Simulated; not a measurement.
`F[SiH]([SiH3])O[SiH3]` → `F[SiH3]` + `[SiH]O[SiH3]` at 600 K and 1 bar (silylene formation by 1,1-elimination).

Gas-phase electronic energies from the program, PBE0-D4/def2-TZVP geometries. CCSD(T)/CBS adds triple-zeta CCSD(T) − MP2 to the extrapolated MP2 energy (def2 sets, frozen cores). This one scheme is used for every species. One conformer a species, not always the lowest.

```
                species  CCSD(T)/CBS energy (Eh)  H − E (kJ/mol)  S (J/(mol·K))
`F[SiH]([SiH3])O[SiH3]`              -1046.55730           253.6          527.8
              `F[SiH3]`               -390.72345           101.0          280.0
         `[SiH]O[SiH3]`               -655.75389           140.7          371.8
```

H − E and S are ideal-gas, rigid-rotor, harmonic terms from PBE0-D4/def2-TZVP, for one conformer and one mirror image of each species. 1 Eh = 2625.50 kJ/mol, R = 8.31446 J/(mol·K).

**Question.** By hand: ΔE, ΔH, ΔS and ΔG.

**Answer.** ΔE = (-390.72345) + (-655.75389) − (-1046.55730) = 0.07996 Eh = 209.9 kJ/mol. Δ(H − E) = 101.0 + 140.7 − 253.6 = -11.9, so ΔH = 198.0 kJ/mol. ΔS = 280.0 + 371.8 − 527.8 = 124.0 J/(mol·K). ΔG = 198.0 − 600 × (124.0)/1000 = 123.6 kJ/mol.

**Question.** By hand: the equilibrium constant, and the temperature at which ΔG would vanish if ΔH and ΔS stayed fixed.

**Answer.** log₁₀ K = −ΔG/(RT ln 10) = -10.8. ΔG = 0 at ΔH/ΔS = 1597 K.

The number of gas molecules changes by +1, which sets the sign of ΔS. A doubt of 5 kJ/mol in ΔE shifts log₁₀ K by 0.4 here. Other conformers and mirror images would add mixing entropy, several J/(mol·K) or more a flexible species. Modes under 60 cm⁻¹, often nearly free rotors, make the harmonic entropy too high. These are equilibria of isolated gas molecules and say nothing of rates. Largest T1 diagnostic: 0.014 (customary marks: 0.02 for closed shells, 0.045 for open ones).

Wall times of runs on species here (5 to 12 atoms): PBE0-D4/def2-TZVP relaxation (3 runs), 2.8 to 78 s each; PBE0-D4/def2-TZVP vibrational analysis (3 runs), 7.5 s to 3.5 min each. They ran on 2 to 4 threads of Arm Neoverse V1 (where recorded). Some hosts were shared with other jobs. The program was a development build.
